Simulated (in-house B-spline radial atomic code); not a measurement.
Ionisation energies along the 77-electron series, configuration [Xe] 4f14 5d9, as differences of self-consistent energies. NIST's values go from ground level to ground level; the uncertainty of those that are theory runs from under 0.1 % in few-electron ions to several per cent in heavy many-electron ones. Computed with a B-spline radial code for spherical atoms: non-relativistic Hartree-Fock, average of the configuration, point nuclei.

For ions that NIST doesn't list, the configuration is carried over from the isoelectronic series.

This level leaves out relativity, spin-orbit splitting included, which matters for heavy ions.

```tsv
ion	configuration after	ionisation energy (eV)	IE/(q+1)² (eV)	-ε less Coulomb ΔSCF (eV)	tabulated value (eV)	tabulated kind	computed minus tabulated (eV)
Hs31+	[Xe] 4f14 5d8	1035.5	1.0112	1.0353	1020	tabulated theory	15.5
Mt32+	[Xe] 4f14 5d8	1087.7	0.99877	1.0362	1072	tabulated theory	15.7
Ds33+	[Xe] 4f14 5d8	1140.9	0.98696	1.0371	1125	tabulated theory	15.9
Rg34+	[Xe] 4f14 5d8	1195.3	0.97577	1.038	-	-	-
Cn35+	[Xe] 4f14 5d8	?	?	?	-	-	-
Fl37+	[Xe] 4f14 5d8	1365.2	0.94545	1.0413	-	-	-
Mc38+	[Xe] 4f14 5d8	?	?	?	-	-	-
Lv39+	[Xe] 4f14 5d8	1484.1	0.92755	1.0438	-	-	-
Ts40+	[Xe] 4f14 5d8	?	?	?	-	-	-
Og41+	[Xe] 4f14 5d8	1607.4	0.91122	1.0463	-	-	-
```

(1) Fill in the row of Cn35+.

(2) Fill in the row of Mc38+.

(3) Fill in the row of Ts40+.

Results:

(1) ionisation energy (eV): 1250.8; IE/(q+1)² (eV): 0.96515; -ε less Coulomb ΔSCF (eV): 1.0391.

(2) ionisation energy (eV): 1424.1; IE/(q+1)² (eV): 0.93629; -ε less Coulomb ΔSCF (eV): 1.0425.

(3) ionisation energy (eV): 1545.2; IE/(q+1)² (eV): 0.9192; -ε less Coulomb ΔSCF (eV): 1.045.

Timing: 20 timed runs behind this took 0.07 to 0.12 s of wall time each (median 0.1 s), on one thread (processor not recorded).
